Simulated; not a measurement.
The numbers below are computed, except where a source is named.
Species: At LXXII. Configuration: [Ne] 3s2 3p2.

Code: a radial shooting solver on a logarithmic mesh with Libxc functionals. Model: Dirac Kohn-Sham, LB94 model potential, spin-unpolarised, spherical densities, finite nucleus; open shells fill j = l - 1/2 first; Fermi nuclear charge, rms radius 5.5391 fm.

Energy parts (Ry):
kinetic: 40990.6725
electron-nucleus: -76423.4289
Hartree: 2701.9046
(The LB94 potential has no energy functional, so no total or exchange-correlation energy is given.)

Orbitals (lengths in bohr, moments of r in powers of bohr; <r^-3> diverges for s and p1/2; r(90%) holds 90 % of the orbital's charge):
[
 {"orbital": "1s1/2", "occ.": "2", "eigenvalue (Ry)": "-7527.276", "<r^-3>": "-", "<r^2>": "0.0003242", "r(90%)": "0.0281", "small-component weight": "1.06e-01"},
 {"orbital": "2s1/2", "occ.": "2", "eigenvalue (Ry)": "-1733.441", "<r^-3>": "-", "<r^2>": "0.004729", "r(90%)": "0.0986", "small-component weight": "2.52e-02"},
 {"orbital": "2p1/2", "occ.": "2", "eigenvalue (Ry)": "-1691.642", "<r^-3>": "-", "<r^2>": "0.003295", "r(90%)": "0.0858", "small-component weight": "2.52e-02"},
 {"orbital": "2p3/2", "occ.": "4", "eigenvalue (Ry)": "-1494.757", "<r^-3>": "27420", "<r^2>": "0.004406", "r(90%)": "0.0975", "small-component weight": "2.21e-02"},
 {"orbital": "3s1/2", "occ.": "2", "eigenvalue (Ry)": "-702.6498", "<r^-3>": "-", "<r^2>": "0.02696", "r(90%)": "0.224", "small-component weight": "9.91e-03"},
 {"orbital": "3p1/2", "occ.": "2", "eigenvalue (Ry)": "-687.6026", "<r^-3>": "-", "<r^2>": "0.02386", "r(90%)": "0.214", "small-component weight": "9.86e-03"},
 {"orbital": "3p3/2", "occ.": "0", "eigenvalue (Ry)": "-634.3060", "<r^-3>": "7993", "<r^2>": "0.02839", "r(90%)": "0.232", "small-component weight": "9.01e-03"}
]

The highest occupied level is 3p1/2 at -9355.3 eV. The electron density at the nucleus is 3.502e+06 e/bohr^3. The density falls to 0.001 e/bohr^3 at r = 0.46 bohr.

Time and hardware: the run behind this took 0.1 s of wall time on one thread (processor not recorded).
